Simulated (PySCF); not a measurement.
## Polarisability and C₆ of Po (polonium, neutral)

[Xe] 4f14 5d10 6s2 6p4, high-spin 3P determinant. Calculation: PySCF 2.14, in x2c-TZVPPall with one added diffuse shell each of s, p, d, f type (12s8p7d4f, 99 functions); the spin-free X2C one-electron Hamiltonian (Gaussian nucleus). Coupled (time-dependent) response in atomic units; α is the mean over directions.

| method | mean α (bohr³) | α xx, yy, zz | C₆ (like pair) | S(−4) |
| --- | --- | --- | --- | --- |
| UHF | 43.98 | 41.04, 49.87, 41.04 | 539.8 | 431.9 |
| PBE | 48.14 | 44.62, 55.20, 44.62 | 597.9 | 562.1 |

S(−4) is the Cauchy moment in α(ω) = α(0) + S(−4) ω² + …

Reference α: 44 ± 4 bohr³ (recommended; Schwerdtfeger and Nagle, table of static dipole polarizabilities (2023 update)). Published C₆: 424.0 (Gould and Bucko (2016)).

Spin-orbit coupling is absent.

α(iu) at PBE:

```csv
u (hartree),α(iu) (bohr³)
0,48.14
0.0500,46.79
0.100,43.27
0.200,33.97
0.300,25.91
0.500,15.95
0.750,9.970
1.00,6.960
1.50,4.128
2.00,2.824
3.00,1.613
5.00,0.7433
```

A single London oscillator, α(iu) = α/(1 + u²/ω²), gives C₆ = (3/4) ω α². Matching the computed C₆ needs ω = 4 × 597.9 / (3 × 48.14²) = 0.344 hartree.

The components differ because the open shell of this determinant is not spherical; for a pure term their mean is the scalar polarisability.

Spin-orbit coupling is strong in this species (close to jj coupling), so the high-spin LS determinant is a model state, not a physical level.
